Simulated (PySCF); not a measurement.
# Ionisation energy of Fr⁶⁵⁺ by level of theory

Fr⁶⁵⁺ [Ar] 3d4 (5D) → Fr⁶⁶⁺ [Ar] 3d3 (4F), as a difference of total energies. Computed with PySCF 2.14 in an uncontracted even-tempered set (17 s from 20 bohr⁻², ratio 2.5; 13 p from 26 bohr⁻², ratio 2.5; 7 d from 26 bohr⁻², ratio 2.5; 4 f from 92 bohr⁻², ratio 2.7; 3 g from 140 bohr⁻², ratio 2.7), with scalar relativity by spin-free X2C-1e. Correlated levels: outer shells: [Ne] frozen; virtual orbitals above 40 to 60 times the deepest correlated orbital energy dropped. The calculations carry no spin-orbit coupling.

```json
{"method": "UHF", "ionisation energy (eV)": "7426.1"}
{"method": "MP2 (outer shells)", "ionisation energy (eV)": "7426.5"}
{"method": "SCS-MP2 (outer shells)", "ionisation energy (eV)": "7426.0"}
{"method": "CCSD (outer shells)", "ionisation energy (eV)": "7426.4"}
{"method": "CCSD(T) (outer shells)", "ionisation energy (eV)": "7426.3"}
```

Spin-orbit coupling is strong in these open shells (close to jj coupling). The scalar numbers leave it out and a first-order estimate fails, so it can dominate the gap to the real levels.

Breit and QED terms and the two-electron picture change are absent.

For comparison: 7500 ± 30 eV (theoretical estimate listed by NIST; NIST Atomic Spectra Database, ionization energies).
